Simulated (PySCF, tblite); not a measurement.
Isomers of C6H10NO (doublet state), one GFN2-xTB conformer each. Single-point energies are computed at B3LYP/pcH-1 (PySCF, gas phase, no added dispersion term), electronic only. GFN2-xTB treats the open shell by occupation alone, and not every SCF solution was tested for stability.

Question: Rank them by B3LYP/pcH-1 energy, lowest first (kcal/mol).
A. `[CH3:1][CH2:2][C:3]1=[C:4]([CH3:5])[O:6][NH:7][CH:8]1` (doublet state) with C1–C2–C3–C4 -84°
B. `[CH2:1][N:2]([CH2:3][CH3:4])[C:5](=[O:6])[CH:7]=[CH2:8]` (doublet state) with H–C1–N2–C3 -9° and 169°, C1–N2–C3–C4 -86°, C1–N2–C5–O6 167°, N2–C5–C7–C8 166°
C. `[CH2:1]=[CH:2][C:3](=[O:4])[N:5]([CH3:6])[CH:7][CH3:8]` (doublet state) with C1–C2–C3–O4 19°, C2–C3–N5–C6 -166°, C3–N5–C7–C8 -175°
D. `[CH3:1][CH:2]1[CH2:3][C:4]([C:5]([NH2:6])=[O:7])[CH2:8]1` (doublet state) with C3–C4–C5–N6 -178°, C4–C5–N6–H -17° and -171°
E. `[H]/[N:8]=[C:7]1/[C@@H:3]([CH:2][CH3:1])[CH2:4][O:5][CH2:6]1` (doublet state) with C1–C2–C3–C4 171°, C2–C3–C4–O5 77°, C3–C4–O5–C6 35°, C4–O5–C6–C7 -24°, O5–C6–C7–N8 -173°
F. `[CH2:1]=[C:2][C:3]([CH3:4])([CH3:5])[NH:6][CH:7]=[O:8]` (doublet state) with C1–C2–C3–C4 -165°, C2–C3–N6–C7 66°, C3–N6–C7–O8 3°

Answer: D (0.0), B (6.9), C (7.4), F (23.0), E (26.1), A (36.2).

As drawn, the lowest has a four-membered ring, which the highest lacks; the highest has an N–O linkage, which the lowest lacks. Neighbours under 5.0 kcal/mol apart ([CH2]N(CC)C(=O)C=C and C=CC(=O)N(C)[CH]C; C=[C]C(C)(C)NC=O and [H]/N=C1\COC[C@@H]1[CH]C) can change places with a better method, another conformer or zero-point energy. GFN2-xTB itself gives, in the same order: 0.0, 11.0, 8.7, 32.1, 19.3, 19.2. Both levels put the same isomer lowest; measured from each level's own lowest isomer, the values differ by up to 17.0 kcal/mol (CCC1=C(C)ON[CH]1: 19.2 against 36.2).

Q: What happens when harmonic zero-point energies from GFN2-xTB frequencies are added?

A: 
```json
{"SMILES": "CC1C[C](C(N)=O)C1", "ZPE (kcal/mol)": "93.1", "electronic (kcal/mol)": "0.0", "with ZPE (kcal/mol)": "0.0"}
{"SMILES": "[CH2]N(CC)C(=O)C=C", "ZPE (kcal/mol)": "91.8", "electronic (kcal/mol)": "6.9", "with ZPE (kcal/mol)": "5.6"}
{"SMILES": "C=CC(=O)N(C)[CH]C", "ZPE (kcal/mol)": "91.5", "electronic (kcal/mol)": "7.4", "with ZPE (kcal/mol)": "5.8"}
{"SMILES": "C=[C]C(C)(C)NC=O", "ZPE (kcal/mol)": "91.1", "electronic (kcal/mol)": "23.0", "with ZPE (kcal/mol)": "21.0"}
{"SMILES": "[H]/N=C1\\COC[C@@H]1[CH]C", "ZPE (kcal/mol)": "92.6", "electronic (kcal/mol)": "26.1", "with ZPE (kcal/mol)": "25.6"}
{"SMILES": "CCC1=C(C)ON[CH]1", "ZPE (kcal/mol)": "93.1", "electronic (kcal/mol)": "36.2", "with ZPE (kcal/mol)": "36.1"}
```

The zero-point energies span 2.0 kcal/mol. The order is unchanged.

Wall times with 18 atoms in the input: PySCF (6 runs), 86 s to 2.1 min each. They ran on one thread of various Arm Neoverse processors. The times give a sense of scale. The hosts were shared with other jobs, which can slow a run.
